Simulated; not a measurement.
fac-Mo(C2H4)3(CO)3 (C9H12MoO3). The state is a triplet with charge 0. Geometry PBE-D4/def2-SVP.

```csv
atom,x (Å),y (Å),z (Å)
Mo1,-0.0505,-0.1097,-0.4161
C2,1.9271,0.8015,0.4868
C3,2.4003,-0.4701,0.0960
H4,2.2859,1.7121,-0.0173
H5,1.5969,0.9604,1.5295
H6,2.4640,-1.2994,0.8157
H7,3.0092,-0.5731,-0.8151
C8,-1.8552,-0.2857,-1.2961
O9,-2.8923,-0.3600,-1.8279
C10,-1.3800,1.4909,0.6884
C11,-0.7507,2.3110,-0.2731
H12,-2.4639,1.3039,0.6425
H13,-0.9493,1.4172,1.7036
H14,0.1489,2.8926,-0.0237
H15,-1.3093,2.6429,-1.1615
C16,0.6240,-1.8558,-1.1666
O17,0.9798,-2.8757,-1.6101
C18,-0.2509,-1.6158,1.3839
C19,-1.5663,-1.6572,0.8729
H20,0.4027,-2.4995,1.3217
H21,-0.0157,-0.9355,2.2226
H22,-2.3657,-1.0403,1.3091
H23,-1.8952,-2.5199,0.2737
C24,0.7205,0.9810,-1.9269
O25,1.1857,1.5842,-2.8121
```

In the def2 sets Mo takes a core potential; there is no spin–orbit coupling. The name describes the singlet; other states may take another shape. At PBE0-D4/def2-TZVP a singlet of charge 0 lies 2.92 eV below the triplet, each at its own geometry.

Estimate the α-spin orbital energies around the gap (eV) with PBE-D4/def2-TZVP, r2SCAN-D4/def2-TZVP, PBE0-D4/def2-TZVP, r2SCAN0-D4/def2-TZVP, BHLYP-D4/def2-TZVP.


| orbital | PBE-D4/def2-TZVP | r2SCAN-D4/def2-TZVP | PBE0-D4/def2-TZVP | r2SCAN0-D4/def2-TZVP | BHLYP-D4/def2-TZVP |
| --- | --- | --- | --- | --- | --- |
| HOMO−5 | -7.74 | -8.03 | -8.99 | -9.19 | -10.05 |
| HOMO−4 | -7.52 | -7.84 | -8.80 | -9.02 | -9.91 |
| HOMO−3 | -6.13 | -6.32 | -7.16 | -7.31 | -8.02 |
| HOMO−2 | -6.13 | -6.32 | -7.15 | -7.30 | -8.01 |
| HOMO−1 | -5.70 | -5.96 | -6.85 | -7.07 | -7.88 |
| HOMO | -2.76 | -2.82 | -3.25 | -3.33 | -3.60 |
| LUMO | -2.11 | -2.06 | -1.32 | -1.31 | -0.41 |
| LUMO+1 | -2.10 | -2.05 | -1.32 | -1.30 | -0.40 |
| LUMO+2 | -1.27 | -1.08 | -0.31 | -0.20 | 0.64 |
| LUMO+3 | -1.03 | -0.83 | -0.01 | 0.11 | 0.77 |
| LUMO+4 | -1.03 | -0.82 | 0.00 | 0.12 | 0.91 |
| LUMO+5 | -0.72 | -0.53 | 0.11 | 0.31 | 0.91 |
| β HOMO | -5.87 | -6.00 | -6.79 | -6.92 | -7.65 |
| β LUMO | -4.80 | -4.63 | -3.77 | -3.67 | -2.65 |

Wall-clock times with 25 atoms in the input: PBE-D4/def2-TZVP single point, 1.8 min; r2SCAN-D4/def2-TZVP single point, 2.8 min; BHLYP-D4/def2-TZVP single point, 4.1 min; PBE0-D4/def2-TZVP single point, 4.4 min; r2SCAN0-D4/def2-TZVP single point, 5.6 min. They ran on 4 threads of Intel Xeon at 2.5 GHz. Launch command: `dft run in.yaml --threads 4 --pin off --events-out ev --progress --plain --max-ram 9574MiB`. Each time covers all that its run computed. The hosts were shared, so the times are rough. The program was a development build.
